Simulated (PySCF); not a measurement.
## Structure from 2D NMR

Compound of formula C$_{5}$H$_{4}$FN. Correlations simulated from computed shifts and the bond graph:

HSQC (one-bond C–H):
| δH | δC |
| --- | --- |
| 8.90 | 144.5 |
| 8.79 | 151.1 |
| 7.64 | 128.7 |
| 7.45 | 129.3 |

COSY cross peaks (H two or three bonds apart, from the bond graph; peaks can be absent where the dihedral angle is near 90°):
| δH | δH |
| --- | --- |
| 8.79 | 7.45 |
| 7.64 | 7.45 |

HMBC (two and three bonds, from the bond graph):
| δH | δC |
| --- | --- |
| 8.90 | 169.3, 151.1, 128.7 |
| 8.79 | 144.5, 129.3, 128.7 |
| 7.64 | 169.3, 151.1, 144.5, 129.3 |
| 7.45 | 169.3, 151.1, 128.7 |

Carbons without hydrogens: δ 169.3.

All values are calculated (PySCF): geometry: GFN2-xTB, shielding tensors at PBE0/pcSseg-1 (GIAO). Single conformer, no solvent, no relativistic terms.

References, each an isolated molecule treated in the same way: TMS for ¹H and ¹³C.

Exchangeable hydrogens are left out of these lists.

Question: Work out the connectivity.

Answer: `Fc1cccnc1`.

Numbering as in the mapped SMILES `[F:1][c:2]1[cH:3][cH:4][cH:5][n:6][cH:7]1`. Hydrogens are named by the atom that carries them.

- δC 169.3 is C2, an aromatic carbon bearing fluorine.
- δC 151.1 is C5, an aromatic CH next to a ring nitrogen (δH 8.79).
- δC 144.5 is C7, an aromatic CH next to a ring nitrogen (δH 8.90).
- δC 129.3 is C4, an aromatic CH (δH 7.45).
- δC 128.7 is C3, an aromatic CH (δH 7.64).
- HMBC from δH 8.90 reaches the proton-free carbon C2.
- HMBC from δH 7.64 reaches the proton-free carbon C2.
- HMBC from δH 7.45 reaches the proton-free carbon C2.
- COSY links 8.79–7.45, 7.64–7.45.

The data come from this structure; uniqueness wasn't tested.

Shifts are as computed. Against solution values, carbons near 30 ppm lie about +3 ppm off and those near 130 ppm about +5 ppm. Of 246 compounds with measured shifts, 49 miss one by over three times the rms of a fit or turn the order of signals round; such compounds aren't used in these exercises.

The PBE0/pcSseg-1 NMR shielding run behind this (11 atoms in its input) needed 16 s of wall time on one thread (processor not recorded).
